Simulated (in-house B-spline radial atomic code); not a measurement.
Settings and results of a run for an ion of nuclear charge 34.5 with 34 electrons. Method: Dirac-Hartree-Fock, average of configuration, Fermi nucleus of rms radius 4.14 fm. Calculated with a radial B-spline atomic code at the basis-set limit.

Command:
```bash
python run_scf.py task.json out
```
Settings (nuclear radius in fm, mass in u):
```
Z                34.5
configuration    [Ar] 3d10 4s2 4p4
hamiltonian      dirac
method           hf
spin_polarised   False
nucleus          fermi
rms_radius       4.14
atomic_mass      79.91652
speed_of_light   137.035999084
```

Output (hartree, bohr):
```
 radial grid: 82 intervals, B-splines of order 8, outer radius 60 bohr

 iter        energy (Eh)    residual
    1      -2515.0091955    4.69e-01
    2      -2515.5828552    8.12e-02
    3      -2515.7288996    1.57e-02
    4      -2515.7336782    5.82e-03
    5      -2515.7340367    1.58e-03
    6      -2515.7340865    5.86e-04
    7      -2515.7340933    8.10e-05
    8      -2515.7340934    3.99e-06
    9      -2515.7340934    1.26e-06
   10      -2515.7340934    5.92e-08

 total energy                    -2515.734093
 kinetic                           2578.90397
 electron-nucleus                 -6072.41047
 electron-electron                  977.77241

 orbital      occ     eigenvalue          <r>       <r^2>       <1/r>     <1/r^2>       <r^4>       r_max    small
 1s1/2      2.000     -483.51239    0.0433868  0.00253496      35.114     2560.87 1.65945e-05     0.02836  1.56e-02
 2s1/2      2.000      -64.91520       0.1918   0.0434507     7.84895     266.556  0.00328158      0.1615  3.10e-03
 2p1/2      2.000      -58.12218     0.165599   0.0336675      7.7806     86.0323  0.00229617      0.1275  3.07e-03
 2p3/2      4.000      -56.46890     0.169384   0.0350975     7.53637     77.5689  0.00247562      0.1306  3.00e-03
 3s1/2      2.000       -9.89691     0.559409    0.359641      2.5572     43.1863    0.204602      0.4921  7.37e-04
 3p1/2      2.000       -7.49033     0.568064    0.377764     2.43092     13.5499    0.241315      0.4857  6.82e-04
 3p3/2      4.000       -7.24383     0.577864    0.390748     2.37507     12.2695    0.258106      0.4939  6.65e-04
 3d3/2      4.000       -3.08666     0.602117    0.448058     2.10465     5.79609    0.431984      0.4433  5.43e-04
 3d5/2      6.000       -3.04763     0.606188    0.454063     2.08932     5.70154    0.443536      0.4461  5.37e-04
 4s1/2      2.000       -1.10913      1.74425     3.48132    0.749544     4.29809     19.5838       1.472  9.50e-05
 4p1/2      1.333       -0.60876      2.09147     5.08232    0.620637     1.12169     44.3868         1.7  6.76e-05
 4p3/2      2.667       -0.59040      2.12932     5.26817     0.60833     1.02345     47.7082        1.73  6.54e-05
```


For the Dirac Hamiltonian the kinetic term is c α·p + (β - 1)c².

Run time: the calculation behind this took 1.4 s on one thread (processor not recorded).
